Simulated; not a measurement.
Program: an electronic-structure code.

A structure relaxed at PBE0-D4/def2-TZVP, charge 0, multiplicity 1:

Cartesian coordinates in Å:
```
N 0.815 -1.249 0.190
C -0.480 -0.956 -0.280
F -1.362 -1.428 0.659
F -0.827 -1.654 -1.417
N -0.614 0.406 -0.526
Si 0.225 1.605 0.414
H 1.501 -1.139 -0.544
H 0.859 -2.179 0.583
H -1.445 0.646 -1.043
H -0.422 2.884 0.021
H 1.666 1.666 0.066
H 0.084 1.398 1.876
```

Q: Give its formula and SMILES.

A: CH6F2N2Si, `NC(F)(F)N[SiH3]`.

Q: Summarise the bond lengths by kind.

A: 2 × C–N 1.391 to 1.408 Å; 3 × H–N 1.008 to 1.011 Å; 2 × C–F 1.372 to 1.378 Å; 1 × N–Si 1.739 Å; 3 × H–Si 1.483 to 1.486 Å.

Wall-clock time of a run on this molecule (12 atoms): PBE0-D4/def2-TZVP relaxation, 92 s. It ran on 4 threads of Intel Xeon at 2.5 GHz. The host was shared, so the time is rough. The program was a development build.
